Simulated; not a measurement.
Species: Pd4+. Configuration: [Ar] 3d10 4s1 4p6 4d6 5p1 (not the ground configuration).

Method: scalar-relativistic Kohn-Sham, r2SCAN, spin-polarised, spherical densities, finite nucleus; open shells are filled with parallel spins first (spin-orbit coupling, left out, can overturn this in heavy ions); meta-GGA in the generalised Kohn-Sham scheme; Fermi nuclear charge, rms radius 4.5318 fm; computed with a radial shooting solver on a logarithmic mesh with Libxc functionals.

Energy parts (eV):
total: -137100.960
kinetic: 142215.584
electron-nucleus: -328444.711
Hartree: 52992.344
exchange-correlation: -3864.177

Orbitals (lengths in bohr, moments of r in powers of bohr; r(90%) holds 90 % of the orbital's charge):
orbital  occ.  eigenvalue (eV)   <1/r>  r(90%)
1s up       1        -24286.81   48.23  0.0571
1s down     1        -24286.46   48.23  0.0571
2s up       1        -3621.779   10.96   0.214
2s down     1        -3620.248   10.96   0.214
2p up       3        -3251.731   10.58   0.196
2p down     3        -3250.480   10.58   0.196
3s up       1        -717.0967   3.843   0.557
3s down     1        -716.3882   3.840   0.557
3p up       3        -594.5600   3.655   0.569
3p down     3        -593.6532   3.653   0.568
3d up       5        -400.6370   3.421   0.566
3d down     5        -399.1534   3.421   0.565
4s up       1        -157.3954   1.482    1.33
4s down     0        -150.1352   1.483    1.34
4p up       3        -121.0194   1.352    1.46
4p down     3        -113.9220   1.349    1.47
4d up       5         -67.0681   1.101    1.81
4d down     1         -60.5066   1.087    1.85
5s up       0         -45.8892  0.6055    3.08
5s down     0         -41.5129  0.5903    3.16
5p up       1         -36.5796  0.5301    3.49
5p down     0         -32.8148  0.5086    3.63
5d up       0         -23.7121  0.4164    4.49
4f up       0         -21.4478  0.5393    3.75

The highest occupied level is 5p up at -36.580 eV. The configuration is held as typed, so some empty levels lie below it. The density falls to 0.001 e/bohr^3 at r = 3.59 bohr. Summed over all electrons, <r^2> = 27.49 bohr^2, which gives a Langevin (diamagnetic) susceptibility term of -21.8 x 10^-6 cm^3/mol. The spin density at the nucleus is 239.5 e/bohr^3 (1s 1.6, 2s -1.9, 3s 3.2, 4s 236.5). The electron density at the nucleus is 1.357e+05 e/bohr^3 (large components only).

Cost: the run behind this took 0.16 s (wall time) on one thread (processor not recorded).
